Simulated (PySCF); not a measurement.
CHI2, charge +1, singlet, geometry from GFN2-xTB (a state made from the parent by changing its charge) (core potentials on I); PySCF with PBE0/def2-SVP, SS(V)PE(tetrahydrofuran).

Input for PySCF:
```python
from pyscf import gto, scf, dft, solvent

mol = gto.Mole()
mol.atom = '''
    I    -1.797867   -0.091827   -0.103441
    C    -0.020816    0.827455    0.166200
    I     1.801123   -0.037621    0.077441
    H    -0.047696    1.895992    0.380823
'''
mol.basis = 'def2-svp'
mol.ecp = {'I': 'def2-svp'}
mol.charge = 1
mol.spin = 0
mol.verbose = 4
mol.build()

mf = dft.RKS(mol)
mf.xc = 'pbe0'
mf = mf.PCM()
mf.with_solvent.method = 'SS(V)PE'
mf.with_solvent.eps = 7.4257
mf.kernel()
```

What the program printed (banner, timings and long lists left out):

```
PySCF version 2.14.0

[INPUT] verbose = 4
[INPUT] num. atoms = 4
[INPUT] num. electrons = 56
[INPUT] charge = 1
[INPUT] spin (= nelec alpha-beta = 2S) = 0
[INPUT] symmetry False subgroup None
[INPUT] Mole.unit = angstrom
[INPUT] Symbol           X                Y                Z      unit          X                Y                Z       unit  Magmom
[INPUT]  1 I     -1.797867000000  -0.091827000000  -0.103441000000 AA   -3.397476238393  -0.173527880840  -0.195475160051 Bohr   0.0
[INPUT]  2 C     -0.020816000000   0.827455000000   0.166200000000 AA   -0.039336539009   1.563663330402   0.314072481903 Bohr   0.0
[INPUT]  3 I      1.801123000000  -0.037621000000   0.077441000000 AA    3.403629186655  -0.071093386532   0.146342280812 Bohr   0.0
[INPUT]  4 H     -0.047696000000   1.895992000000   0.380823000000 AA   -0.090132377237   3.582905614366   0.719651171935 Bohr   0.0

nuclear repulsion = 183.146183487485
number of shells = 29
number of NR pGTOs = 153
number of NR cGTOs = 71
basis = def2-svp
ecp = {'I': 'def2-svp'}

******** <class 'pyscf.solvent._attach_solvent.PCMRKS'> ********
method = PCMRKS
initial guess = minao
damping factor = 0
level_shift factor = 0
DIIS = <class 'pyscf.scf.diis.CDIIS'>
diis_start_cycle = 1
diis_space = 8
diis_damp = 0
SCF conv_tol = 1e-09
SCF conv_tol_grad = None
SCF max_cycles = 50
direct_scf = True
direct_scf_tol = 1e-13
XC library pyscf.dft.libxc version 7.1.2
    S. Lehtola, C. Steigemann, M. J. T. Oliveira, and M. A. L. Marques,  SoftwareX 7, 1–5 (2018)
XC functionals = pbe0
    C. Adamo and V. Barone,  J. Chem. Phys. 110, 6158 (1999)
    M. Ernzerhof and G. E. Scuseria,  J. Chem. Phys. 110, 5029 (1999)
radial grids:
    Treutler-Ahlrichs [JCP 102, 346 (1995); DOI:10.1063/1.469408] (M4) radial grids

becke partition: Becke, JCP 88, 2547 (1988); DOI:10.1063/1.454033
pruning grids: <function nwchem_prune>
grids dens level: 3
symmetrized grids: False
atomic radii adjust function: <function treutler_atomic_radii_adjust>
small_rho_cutoff = 0
******** <class 'pyscf.solvent.pcm.PCM'> (In testing) ********

WARN: PCM is an experimental feature. It is still in testing.
Features and APIs may be changed in the future.

lebedev_order = 29 (302 grids per sphere)
eps = 7.4257
frozen = False
Set gradient conv threshold to 3.16228e-05
Initial guess from minao.
tot grids = 67848
PCM E_diel = -0.856542231914745
Solvent Energy = -0.856542231914745
init E= -572.281733367082
  HOMO = -0.822300094939918  LUMO = -0.607919844009995  gap/eV = 5.83358
PCM E_diel = -0.155506560695189
Solvent Energy = -0.155506560695189
cycle= 1 E= -630.865954952546  delta_E= -58.6  |g|= 4.06  |ddm|= 11.5
  HOMO = -0.101313007176077  LUMO = -0.0973301876063553  gap/eV = 0.10838
PCM E_diel = -0.643336171053935
Solvent Energy = -0.643336171053935
cycle= 2 E= -627.893319279232  delta_E= 2.97  |g|= 4.41  |ddm|= 11.4
  HOMO = -0.229888277586495  LUMO = -0.000286578645454227  gap/eV = 6.24778
PCM E_diel = -0.17265622700802
Solvent Energy = -0.17265622700802
cycle= 3 E= -632.778408302  delta_E= -4.89  |g|= 1.53  |ddm|= 8.13
  HOMO = -0.352224357816766  LUMO = -0.297425716807691  gap/eV = 1.49115
PCM E_diel = -0.0915789770393345
Solvent Energy = -0.0915789770393345
cycle= 4 E= -633.3897503497  delta_E= -0.611  |g|= 1.16  |ddm|= 2.62
  HOMO = -0.337200291611841  LUMO = -0.231743175297368  gap/eV = 2.86963
PCM E_diel = -0.0761452175929438
Solvent Energy = -0.0761452175929438
cycle= 5 E= -633.740249355974  delta_E= -0.35  |g|= 0.323  |ddm|= 0.809
  HOMO = -0.34964663826054  LUMO = -0.216505637081797  gap/eV = 3.62295
PCM E_diel = -0.0762225334128422
Solvent Energy = -0.0762225334128422
cycle= 6 E= -633.771576919286  delta_E= -0.0313  |g|= 0.0745  |ddm|= 0.297
  HOMO = -0.345786494162968  LUMO = -0.208623519301165  gap/eV = 3.73239
PCM E_diel = -0.0769674441079381
Solvent Energy = -0.0769674441079381
cycle= 7 E= -633.773372388927  delta_E= -0.0018  |g|= 0.00677  |ddm|= 0.0845
  HOMO = -0.345664585609594  LUMO = -0.208306540749616  gap/eV = 3.73770
PCM E_diel = -0.0769810014983158
Solvent Energy = -0.0769810014983158
cycle= 8 E= -633.773388476512  delta_E= -1.61e-05  |g|= 0.00393  |ddm|= 0.0138
  HOMO = -0.345723558520968  LUMO = -0.208539523341551  gap/eV = 3.73297
PCM E_diel = -0.0769675410251482
Solvent Energy = -0.0769675410251482
cycle= 9 E= -633.773392408823  delta_E= -3.93e-06  |g|= 0.00167  |ddm|= 0.00425
  HOMO = -0.345721282280406  LUMO = -0.208588725570291  gap/eV = 3.73157
PCM E_diel = -0.0769620015354378
Solvent Energy = -0.0769620015354378
cycle= 10 E= -633.773393073662  delta_E= -6.65e-07  |g|= 0.000823  |ddm|= 0.00185
  HOMO = -0.345717530893111  LUMO = -0.208640963840235  gap/eV = 3.73004
PCM E_diel = -0.0769548013224582
Solvent Energy = -0.0769548013224582
cycle= 11 E= -633.773393282032  delta_E= -2.08e-07  |g|= 2.94e-05  |ddm|= 0.000897
  HOMO = -0.345716649070467  LUMO = -0.20864129231585  gap/eV = 3.73001
PCM E_diel = -0.0769543960175644
Solvent Energy = -0.0769543960175644
cycle= 12 E= -633.773393282317  delta_E= -2.85e-10  |g|= 4.7e-06  |ddm|= 4.12e-05
  HOMO = -0.345716894986299  LUMO = -0.208640710176001  gap/eV = 3.73003
PCM E_diel = -0.0769545358199642
Solvent Energy = -0.0769545358199642
Extra cycle  E= -633.773393282298  delta_E= 1.92e-11  |g|= 8.71e-06  |ddm|= 1.45e-05
converged SCF energy = -633.773393282298
```
